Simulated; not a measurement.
The seaborgium ion Sg3+, 103 electrons, occupied as [Rn] 5f14 6d3 (the NIST ground configuration). All-electron calculation, non-relativistic Kohn-Sham, TPSS, spin-polarised, spherical densities, point nucleus; open shells are filled with parallel spins first (spin-orbit coupling, left out, can overturn this in heavy ions); meta-GGA in the generalised Kohn-Sham scheme; relativity is left out, which matters for an element this heavy. Program: a radial shooting solver on a logarithmic mesh with Libxc functionals.

Unscreened Slater integrals over Kohn-Sham orbitals (eV). They are taken over the spin-up orbitals.

| integral | value |
|---|---|
| F0(6d,6d) | 12.844 |
| F2(6d,6d) | 6.9455 |
| F4(6d,6d) | 4.6751 |
| F0(6d,6p) | 14.342 |
| F2(6d,6p) | 7.4005 |
| G1(6d,6p) | 8.8615 |
| G3(6d,6p) | 5.5721 |
| F0(6d,5f) | 15.985 |
| F2(6d,5f) | 4.6479 |
| F4(6d,5f) | 2.2900 |
| G1(6d,5f) | 1.6352 |
| G3(6d,5f) | 1.4495 |
| G5(6d,5f) | 1.1605 |
| F0(6d,6s) | 14.756 |
| G2(6d,6s) | 6.2308 |
| F0(6p,6p) | 16.728 |
| F2(6p,6p) | 9.2327 |
| F0(6p,5f) | 19.930 |
| F2(6p,5f) | 7.4261 |
| G2(6p,5f) | 3.2392 |
| G4(6p,5f) | 2.6169 |
| F0(6p,6s) | 17.475 |
| G1(6p,6s) | 12.164 |
| F0(5f,5f) | 30.145 |
| F2(5f,5f) | 15.288 |
| F4(5f,5f) | 10.141 |
| F6(5f,5f) | 7.5135 |
| F0(5f,6s) | 21.461 |
| G3(5f,6s) | 3.6912 |
| F0(6s,6s) | 18.366 |

Derived for the open shells (J is the average intra-shell exchange parameter used in DFT+U). 6d: Racah B = F2/49 - 5 F4/441 = 0.08874 eV, C = 35 F4/441 = 0.3710 eV, C/B = 4.18, F4/F2 = 0.673, J = (F2 + F4)/14 = 0.8300 eV.

Cost: the calculation behind this needed 0.29 s of wall time on one thread (processor not recorded).
